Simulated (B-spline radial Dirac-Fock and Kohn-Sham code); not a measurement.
Pa¹²⁺: scattering cross sections and density moments

System: protactinium as Pa¹²⁺ in the configuration 1s2 2s2 2p6 3s2 3p6 3d10 4s2 4p6 4d10 4f14 5s2 5p6 5d10 6s1.

Level of theory: relativistic Hartree-Fock (Dirac-Fock) wave functions, averaged over the configuration; an atomic code on a B-spline grid.

```
Sum of ⟨r⟩                          : 30.50 bohr
Sum of ⟨r²⟩                         : 20.71 bohr²
Sum of ⟨1/r⟩                        : 764.45 per bohr
Langevin diamagnetic susceptibility : -16.4 × 10⁻⁶ cm³/mol
Lamb shielding (α²/3)Σ⟨1/r⟩         : 13570 ppm
```

Coherent scattering is the Thomson cross section weighted by f₀², without anomalous dispersion; incoherent scattering is Klein-Nishina weighted by S. The Lamb formula is the non-relativistic shielding expression. Electron correlation is left out.

```
hν (keV)  coherent (b)  incoherent (b)  incoherent per electron (b)
       1          4100          0.3033                      0.00384
       2          3955           1.116                       0.0141
  8.0478          2441           8.414                        0.107
      10          2064           10.61                        0.134
      20          1020           18.89                        0.239
      30         602.7           23.72                        0.300
     200         28.72           29.09                        0.368
    1000         1.408           16.46                        0.208
```

Incoherent scattering overtakes coherent scattering between 30 and 200 keV.

Values without a named source are computed, but for edge energies of neutral atoms, which are taken from tables.
